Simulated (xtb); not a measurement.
C$_{8}$H$_{14}$Pt (SMILES [CH3][Pt+]([CH3])[CH3].c1cc[cH-]c1), singlet, from a rough starting geometry (GFN-xTB shapes and energies of metal compounds can be far from the true ones); GFN2-xTB (xtb).

Here is a job for xtb.
```
$ xtb mol.xyz --gfn 2 --opt vtight --json

# file mol.xyz
23

Pt     0.14551398     0.03235938    -0.01880686
C     -1.38931675    -1.54961726     0.38514841
C     -1.36848907    -1.39328735    -1.05616290
C     -1.85923771    -0.01733404    -1.19333948
C     -2.07021395     0.56430659     0.12734961
C     -1.85266232    -0.48148571     1.05163522
H     -1.26000650    -2.61005236     0.80178600
H     -1.25093558    -2.07271450    -1.78553265
H     -2.13203706     0.49924678    -2.06434420
H     -2.59964610     1.42743783     0.25560561
H     -2.03821833    -0.43635833     2.13317305
C      0.94580590     1.20177348     1.48329856
H      0.84250629     0.64486237     2.49376769
H      0.42156951     2.17499333     1.54829235
H      2.01984121     1.52693832     1.43067255
C      1.14277776     1.22231690    -1.33529816
H      0.55924784     2.20745286    -1.34427432
H      1.09484027     0.76485388    -2.29046121
H      2.20755335     1.47574929    -1.13268768
C      1.88303476    -1.11489536     0.13629922
H      1.81230139    -1.77232077    -0.77071189
H      1.76286995    -1.73631549     1.03421228
H      2.83937446    -0.54902922     0.16337663
```

What the program printed (banner, timings and long lists left out):

```
   ID    Z sym.   atoms
    1   78 Pt     1
    2    6 C      2-6, 12, 16, 20
    3    1 H      7-11, 13-15, 17-19, 21-23

           -------------------------------------------------
          |                Calculation Setup                |
           -------------------------------------------------

molecular fragmentation (1/2 indicates fragments):
11111111111111111112222
# atoms in fragment 1/2:    19     4
 fragment masses (1/2) :      290.25       15.03
CMA distance (Bohr)    :   4.586
constraining FC (au)   :  0.0500

           -------------------------------------------------
          |                 G F N 2 - x T B                 |
           -------------------------------------------------

          ...................................................
          :                      SETUP                      :
          :.................................................:
          :  # basis functions                  56          :
          :  # atomic orbitals                  55          :
          :  # shells                           33          :
          :  # electrons                        56          :
          :  max. iterations                   250          :
          :  Hamiltonian                  GFN2-xTB          :
          :  restarted?                      false          :
          :  GBSA solvation                  false          :
          :  PC potential                    false          :
          :  electronic temp.          300.0000000     K    :
          :  accuracy                    1.0000000          :
          :  -> integral cutoff          0.2500000E+02      :
          :  -> integral neglect         0.1000000E-07      :
          :  -> SCF convergence          0.1000000E-05 Eh   :
          :  -> wf. convergence          0.1000000E-03 e    :
          :  Broyden damping             0.4000000          :
          :  net charge                          0          :
          :  unpaired electrons                  0          :
          ...................................................

 iter      E             dE          RMSdq      gap      omega  full diag
   1    -28.9874307 -0.289874E+02  0.526E+00    2.91       0.0  T
   2    -29.1029180 -0.115487E+00  0.216E+00    3.13       1.0  T
   3    -29.1061468 -0.322882E-02  0.181E+00    3.44       1.0  T
   4    -29.1128439 -0.669708E-02  0.597E-01    3.24       1.0  T
   5    -29.1148807 -0.203681E-02  0.526E-01    3.38       1.0  T
[...]
 * total energy  :   -28.7505593 Eh     change       -0.2453546E-03 Eh
 * total energy  :   -28.7506365 Eh     change       -0.7728003E-04 Eh
 * total energy  :   -28.7506571 Eh     change       -0.2054995E-04 Eh
 * total energy  :   -28.7506614 Eh     change       -0.4305379E-05 Eh
 * total energy  :   -28.7506635 Eh     change       -0.2086834E-05 Eh
 * total energy  :   -28.7506652 Eh     change       -0.1745163E-05 Eh
 * total energy  :   -28.7506666 Eh     change       -0.1327003E-05 Eh
 * total energy  :   -28.7506674 Eh     change       -0.8330346E-06 Eh
 * total energy  :   -28.7506674 Eh     change       -0.1150129E-07 Eh
 * total energy  :   -28.7506679 Eh     change       -0.5264836E-06 Eh
 * total energy  :   -28.7506681 Eh     change       -0.1535782E-06 Eh
 * total energy  :   -28.7506682 Eh     change       -0.6887486E-07 Eh
   *** GEOMETRY OPTIMIZATION CONVERGED AFTER 15 ITERATIONS ***
         :: total energy             -28.750668152060 Eh    ::
[...]
     3   6 C    3.987 --     4 C    1.296     2 C    1.259     8 H    0.959
                             1 Pt   0.283
     4   6 C    3.987 --     3 C    1.296     5 C    1.296     9 H    0.958
                             1 Pt   0.246
     5   6 C    3.987 --     4 C    1.296     6 C    1.259    10 H    0.959
                             1 Pt   0.284
     6   6 C    3.988 --     2 C    1.318     5 C    1.259    11 H    0.958
                             1 Pt   0.262
     7   1 H    0.999 --     2 C    0.958
     8   1 H    0.999 --     3 C    0.959
     9   1 H    0.999 --     4 C    0.958
    10   1 H    0.999 --     5 C    0.959
    11   1 H    0.999 --     6 C    0.958
    12   6 C    3.993 --     1 Pt   0.963    15 H    0.954    14 H    0.932
                            13 H    0.931
    13   1 H    0.996 --    12 C    0.931
    14   1 H    0.996 --    12 C    0.932
    15   1 H    0.996 --    12 C    0.954
    16   6 C    3.993 --     1 Pt   0.968    19 H    0.953    17 H    0.931
                            18 H    0.931
    17   1 H    0.996 --    16 C    0.931
    18   1 H    0.996 --    16 C    0.931
    19   1 H    0.996 --    16 C    0.953
    20   6 C    3.993 --     1 Pt   0.963    23 H    0.954    21 H    0.932
                            22 H    0.931
    21   1 H    0.996 --    20 C    0.932
    22   1 H    0.996 --    20 C    0.931
    23   1 H    0.996 --    20 C    0.954
 ---------------------------------------------------------------------------

Topologies differ in total number of bonds
Writing topology from bond orders to xtbtopo.mol

molecular dipole:
                 x           y           z       tot (Debye)
 q only:        0.694       0.247       0.035
   full:       -0.394      -0.132      -0.031       1.061
molecular quadrupole (traceless):
                xx          xy          yy          xz          yz          zz
 q only:        0.023       0.091      -0.062      -0.007      -0.127       0.039
  q+dip:       -3.661      -1.926       1.464      -0.449      -0.258       2.197
   full:       -2.167      -1.091       0.822      -0.269      -0.251       1.345

optimized geometry written to: xtbopt.xyz

           -------------------------------------------------
          | TOTAL ENERGY              -28.750668152060 Eh   |
          | GRADIENT NORM               0.000087469644 Eh/α |
          | HOMO-LUMO GAP               3.318958160019 eV   |
           -------------------------------------------------
```
